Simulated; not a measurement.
Reactions of C2H8O2Si2 (`O[SiH2]C=C[SiH2]O`).

Computed with an electronic-structure code on PBE0-D4/def2-TZVP structures; ΔE is electronic, products minus reactants. CCSD(T)/CBS is the MP2 limit (def2-TZVPP, def2-QZVPP) plus CCSD(T) − MP2 in def2-TZVPP, frozen cores. This one scheme is used for every species. Double bonds are as drawn, so ΔE can hold a change between cis and trans. DFT in def2-TZVPP. For Ge, Se outer-core shells are correlated without core-valence functions, which leaves a few kJ/mol of doubt a bond. Scalar relativity is left out up to krypton. Each species was taken in one conformer, which may not be the lowest.

| reaction | CCSD(T)/CBS(def2) (kcal/mol) |
| --- | --- |
| `O[SiH2]/C=C\[SiH2]O` + `CC(O)=S` → `CC(=S)O[SiH2]O` + `C=C[SiH2]O` | -16.4 |
| `O[SiH2]/C=C\[SiH2]O` + `[SiH3][SeH]` → `O[SiH2][Se][SiH3]` + `C=C[SiH2]O` | -16.4 |
| `O[SiH2]/C=C\[SiH2]O` + CH₃SH → `CS[SiH2]O` + `C=C[SiH2]O` | ? |
| `O[SiH2]/C=C\[SiH2]O` + `NBO` → `OBN[SiH2]O` + `C=C[SiH2]O` | ? |
| `O[SiH2]/C=C\[SiH2]O` + `OC=S` → `O[SiH2]OC=S` + `C=C[SiH2]O` | -22.8 |
| `O[SiH2]/C=C\[SiH2]O` + `CO[SiH](O)O` → `CO[SiH](O)O[SiH2]O` + `C=C[SiH2]O` | -30.1 |
| `O[SiH2]/C=C\[SiH2]O` + `CO[SiH2]S` → `CO[SiH2]S[SiH2]O` + `C=C[SiH2]O` | -19.5 |
| `O[SiH2]/C=C\[SiH2]O` + `C[NH][GeH3]` → `C[N]([GeH3])[SiH2]O` + `C=C[SiH2]O` | -16.9 |
| `O[SiH2]/C=C\[SiH2]O` + `OBF` → `O[SiH2]B(O)F` + `C=C[SiH2]O` | ? |
| `O[SiH2]/C=C\[SiH2]O` + `[OH][GeH3]` → `O[SiH2]/C=[CH]\[GeH2][OH]` + `O[SiH3]` | 3.1 |

Task: Fill in the missing values. (An estimate is asked.)

Result: Computed: `O[SiH2]/C=C\[SiH2]O` + CH₃SH → `CS[SiH2]O` + `C=C[SiH2]O`: -14.7 kcal/mol; `O[SiH2]/C=C\[SiH2]O` + `NBO` → `OBN[SiH2]O` + `C=C[SiH2]O`: -11.6 kcal/mol; `O[SiH2]/C=C\[SiH2]O` + `OBF` → `O[SiH2]B(O)F` + `C=C[SiH2]O`: +9.6 kcal/mol.

Largest T1 diagnostic: 0.018, for `OC=S`.

Wall times of runs on species here (5 to 15 atoms): PBE0-D4/def2-TZVPP single point (23 runs), 0.35 to 51 s each on 2 to 4 threads, plus one NVIDIA H100 GPU for 6 of the runs; PBE0-D4/def2-TZVP vibrational analysis (16 runs), 7.5 s to 4 min each on 2 to 4 threads, plus one NVIDIA H100 GPU for one of the runs. They ran on various AMD EPYC, Arm Neoverse and Intel Xeon processors (where recorded). Some hosts and some GPUs were shared, so the times are rough. The program was a development build.
